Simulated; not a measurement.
Reactions of C₃H₇NO (`CCC(N)=O`).

Calculated with an electronic-structure code (gas phase, PBE0-D4/def2-TZVP geometries, no zero-point term in ΔE). CBS: MP2 limit from def2 TZ/QZ plus the TZ coupled-cluster correction, frozen cores. This one scheme is used for every species. Functionals use def2-TZVPP. Triplets are unrestricted, without spin–orbit coupling. Elements past krypton have def2 core potentials. For Hf, Se outer-core shells are correlated without core-valence functions, which leaves a few kJ/mol of doubt a bond. Scalar relativity is left out up to krypton. Each species was taken in one conformer, which may not be the lowest. Close contacts that the SMILES don't draw, and that count in the energies: H···Hf 2.67 Å in `CC[Se][Hf]([Cl])([Cl])[Cl]`.

```tsv
reaction	CCSD(T)/CBS(def2) (kcal/mol)
`CCC(N)=O` + `[Cl][Hf]([Cl])([Cl])[SeH]` → `CC[Se][Hf]([Cl])([Cl])[Cl]` + `NC=O`	5.2
`CCC(N)=O` → `C/C=C(\N)O`	?
`CCC(N)=O` + H₂O → `NC(=O)CO` + CH₄	9.7
`CCC(N)=O` + SiH₄ → `NC(=O)[SiH3]` + ethane	0.9
`CCC(N)=O` → `CN(C)C=O`	?
`CCC(N)=O` + acetone → `CCC(=O)CC(C)=O` + NH₃	9.2
`CCC(N)=O` → `CNC(C)=O`	5.5
`CCC(N)=O` → `[CH2]` (triplet) + `CC(N)=O`	104.3
`CCC(N)=O` + H₂ → `CC(N)=O` + CH₄	?
`CCC(N)=O` → `NCC1CO1`	47.1
```

Task: Fill in the missing values. (Estimate.)

Result: the program gave: `CCC(N)=O` → `C/C=C(\N)O`: +24.1 kcal/mol; `CCC(N)=O` → `CN(C)C=O`: +15.5 kcal/mol; `CCC(N)=O` + H₂ → `CC(N)=O` + CH₄: -15.9 kcal/mol.

Largest T1 diagnostic: 0.016, for `NC(=O)[SiH3]`.

Wall-clock times of runs on species here (2 to 18 atoms): PBE0-D4/def2-TZVPP single point (20 runs), 0.05 to 7.5 s each on 2 to 4 threads, plus one NVIDIA H100 GPU for 2 of the runs; CCSD(T)/def2-TZVPP single point (20 runs), 0.1 s to 5.1 min each on 2 to 4 threads, plus one NVIDIA H100 GPU for 2 of the runs. They ran on various AMD EPYC and Arm Neoverse processors (where recorded). Some hosts and some GPUs were shared, so the times are rough. The program was a development build.
